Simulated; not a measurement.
Tb2+, configuration [Kr] 4d10 4f9 5s2 5p5.5 5f0.5 (fractional occupations, a model configuration).

Calculated with a radial shooting solver on a logarithmic mesh with Libxc functionals: scalar-relativistic Kohn-Sham, PBE, spin-polarised, spherical densities, point nucleus; open shells are filled with parallel spins first (spin-orbit coupling, left out, can overturn this in heavy ions).

Energy parts (hartree):
part                       energy
total                 -11707.8223
kinetic                12602.3396
electron-nucleus      -28572.6609
Hartree                 4518.1047
exchange-correlation    -255.6055

Orbitals (lengths in bohr, moments of r in powers of bohr; <r^-3> diverges for s and p1/2; r(max) is where P^2 peaks; r(90%) holds 90 % of the orbital's charge):
| orbital | occ. | eigenvalue (hartree) | <r> | r(90%) | <r^-3> | r(max) |
|---|---|---|---|---|---|---|
| 1s up | 1 | -1906.569 | 0.02150 | 0.0389 | - | 0.01364 |
| 1s down | 1 | -1906.568 | 0.02150 | 0.0389 | - | 0.01364 |
| 2s up | 1 | -316.5911 | 0.09149 | 0.142 | - | 0.07749 |
| 2s down | 1 | -316.5892 | 0.09149 | 0.142 | - | 0.07749 |
| 2p up | 3 | -281.3713 | 0.08088 | 0.132 | 12100 | 0.06280 |
| 2p down | 3 | -281.3693 | 0.08088 | 0.132 | 12100 | 0.06280 |
| 3s up | 1 | -70.74931 | 0.2394 | 0.351 | - | 0.2198 |
| 3s down | 1 | -70.68039 | 0.2393 | 0.351 | - | 0.2197 |
| 3p up | 3 | -59.88954 | 0.2382 | 0.356 | 2555 | 0.2158 |
| 3p down | 3 | -59.82073 | 0.2380 | 0.356 | 2560 | 0.2157 |
| 3d up | 5 | -45.74213 | 0.2166 | 0.337 | 343.4 | 0.1765 |
| 3d down | 5 | -45.68932 | 0.2164 | 0.337 | 344.0 | 0.1764 |
| 4s up | 1 | -14.60295 | 0.5416 | 0.778 | - | 0.5048 |
| 4s down | 1 | -14.44540 | 0.5416 | 0.778 | - | 0.5047 |
| 4p up | 3 | -11.02958 | 0.5739 | 0.835 | 570.2 | 0.5271 |
| 4p down | 3 | -10.87323 | 0.5739 | 0.835 | 569.4 | 0.5270 |
| 4d up | 5 | -6.12743 | 0.6241 | 0.938 | 63.96 | 0.5471 |
| 4d down | 5 | -5.97205 | 0.6246 | 0.940 | 63.80 | 0.5469 |
| 4f up | 7 | -0.83357 | 0.8663 | 1.50 | 8.432 | 0.5555 |
| 4f down | 2 | -0.69306 | 0.9033 | 1.59 | 8.132 | 0.5574 |
| 5s up | 1 | -2.45501 | 1.312 | 1.89 | - | 1.177 |
| 5s down | 1 | -2.35749 | 1.327 | 1.91 | - | 1.186 |
| 5p up | 3 | -1.60121 | 1.531 | 2.24 | 76.57 | 1.337 |
| 5p down | 2.5 | -1.52421 | 1.556 | 2.28 | 72.78 | 1.352 |
| 5d up | 0 | -0.62462 | 2.306 | 3.53 | 4.086 | 1.849 |
| 5d down | 0 | -0.58451 | 2.376 | 3.64 | 3.684 | 1.904 |
| 5f up | 0.5 | -0.20829 | 6.337 | 9.17 | 0.07912 | 5.799 |
| 6s up | 0 | -0.61028 | 3.319 | 4.79 | - | 2.982 |
| 6s down | 0 | -0.58463 | 3.335 | 4.78 | - | 3.017 |

The highest occupied level is 5f up at -5.668 eV. The configuration is held as typed, so some empty levels lie below it. The density falls to 0.001 e/bohr^3 at r = 3.44 bohr. Summed over all electrons, <r^2> = 58.89 bohr^2, which gives a Langevin (diamagnetic) susceptibility term of -46.6 x 10^-6 cm^3/mol. Spin moment in Bohr magnetons: 6.

Cost: the calculation behind this took 0.49 s of wall time on one thread (processor not recorded).
